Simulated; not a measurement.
The numbers below are computed, except where a source is named.
Task: Cn, configuration [Rn] 5f14 6d7.5 7s2 7p2.5 (fractional occupations, a model configuration). Level of theory: Dirac Kohn-Sham, PBE, spin-unpolarised, spherical densities, point nucleus; open shells are shared between the two j in proportion to 2j + 1 (a radial shooting solver on a logarithmic mesh with Libxc functionals).

Spin-orbit splittings of the eigenvalues, e(l+1/2) - e(l-1/2), with zeta = 2 splitting/(2l+1) and mean radii in bohr:

shell  occ.  splitting (eV)  zeta (eV)  <r> j=l-1/2  <r> j=l+1/2
2p        6           10910       7272      0.03114      0.04462
3p        6            2638       1759      0.09848       0.1225
3d       10           447.3      178.9       0.1044       0.1109
4p        6           751.2      500.8       0.2243       0.2682
4d       10           120.3      48.14       0.2595       0.2711
4f       14           35.38      10.11       0.2504       0.2558
5p        6               ?          ?       0.4606       0.5468
5d       10           30.12      12.05       0.5785       0.6041
5f       14           6.317      1.805       0.7024       0.7192
6p        6           44.79      29.86       0.9892        1.219
6d      7.5           3.645      1.458        1.569        1.682
7p      2.5           3.915      2.610        2.783        3.908

Estimate the 5p splitting.

Result: 214.6 eV (zeta = 143.1 eV).

Cost: the calculation behind this needed 0.24 s on one thread of Arm Neoverse V2. The host was shared, so the time is rough.
